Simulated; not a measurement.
Results of a calculation; reference values are marked as such.
The bohrium ion Bh2+, 105 electrons, occupied as [Rn] 5f14 6d4 7s1. Code: a radial shooting solver on a logarithmic mesh with Libxc functionals. Model: Dirac Kohn-Sham, BLYP, spin-unpolarised, spherical densities, point nucleus; open shells fill j = l - 1/2 first.

Normalised radial functions P(r) = r R(r) (large component), r in bohr:

| r | 6p1/2 | 7s1/2 |
|---|---|---|
| 0.0007482 | 0.0259 | 0.0397 |
| 0.0008781 | 0.0291 | 0.0430 |
| 0.001022 | 0.0325 | 0.0462 |
| 0.00119 | 0.0364 | 0.0495 |
| 0.001397 | 0.0412 | 0.0529 |
| 0.001626 | 0.0463 | 0.0560 |
| 0.001893 | 0.0522 | 0.0589 |
| 0.002221 | 0.0594 | 0.0616 |
| 0.002586 | 0.0672 | 0.0636 |
| 0.003034 | 0.0766 | 0.0649 |
| 0.003532 | 0.0869 | 0.0650 |
| 0.004112 | 0.0986 | 0.0639 |
| 0.004826 | 0.1125 | 0.0608 |
| 0.005618 | 0.1272 | 0.0559 |
| 0.00654 | 0.1433 | 0.0485 |
| 0.007675 | 0.1615 | 0.0379 |
| 0.008935 | 0.1794 | 0.0249 |
| 0.01049 | 0.1979 | 0.0082 |
| 0.01221 | 0.2137 | -0.0102 |
| 0.01421 | 0.2260 | -0.0304 |
| 0.01668 | 0.2322 | -0.0520 |
| 0.01941 | 0.2286 | -0.0709 |
| 0.02278 | 0.2107 | -0.0861 |
| 0.02652 | 0.1769 | -0.0931 |
| 0.03088 | 0.1239 | -0.0895 |
| 0.03623 | 0.0472 | -0.0715 |
| 0.04218 | -0.0425 | -0.0403 |
| 0.04911 | -0.1400 | 0.0027 |
| 0.05763 | -0.2356 | 0.0543 |
| 0.06709 | -0.2991 | 0.0989 |
| 0.07873 | -0.3129 | 0.1272 |
| 0.09165 | -0.2572 | 0.1234 |
| 0.1067 | -0.1297 | 0.0829 |
| 0.1252 | 0.0631 | 0.0053 |
| 0.1458 | 0.2576 | -0.0827 |
| 0.1697 | 0.4000 | -0.1540 |
| 0.1991 | 0.4253 | -0.1754 |
| 0.2318 | 0.2942 | -0.1245 |
| 0.272 | 0.0139 | -0.0046 |
| 0.3167 | -0.3043 | 0.1313 |
| 0.3687 | -0.5517 | 0.2289 |
| 0.4327 | -0.6135 | 0.2333 |
| 0.5037 | -0.4301 | 0.1264 |
| 0.5911 | -0.0262 | -0.0668 |
| 0.6881 | 0.4373 | -0.2532 |
| 0.8011 | 0.8388 | -0.3646 |
| 0.9401 | 1.0843 | -0.3473 |
| 1.094 | 1.1160 | -0.1990 |
| 1.274 | 0.9846 | 0.0399 |
| 1.495 | 0.7476 | 0.3214 |
| 1.741 | 0.5059 | 0.5512 |
| 2.043 | 0.2923 | 0.7016 |
| 2.378 | 0.1511 | 0.7367 |
| 2.768 | 0.0673 | 0.6747 |
| 3.249 | 0.0240 | 0.5377 |
| 3.782 | 0.0074 | 0.3813 |
| 4.403 | 0.0018 | 0.2366 |
| 5.167 | 0.0003 | 0.1215 |
| 6.015 | 0.0000 | 0.0541 |
| 7.058 | 0.0000 | 0.0188 |
| 8.217 | 0.0000 | 0.0055 |

6p1/2: eigenvalue -83.190 eV, 4 radial nodes at r = 0.0394, 0.119, 0.274, 0.596 bohr, <r> = 1.15 bohr, 90 % of the charge inside 1.64 bohr. 7s1/2: eigenvalue -22.529 eV, 6 radial nodes at r = 0.0112, 0.0487, 0.126, 0.273, 0.561, 1.24 bohr, <r> = 2.60 bohr, 90 % of the charge inside 3.72 bohr.

Cost: the calculation behind this took 0.31 s (wall time) on one thread (processor not recorded).
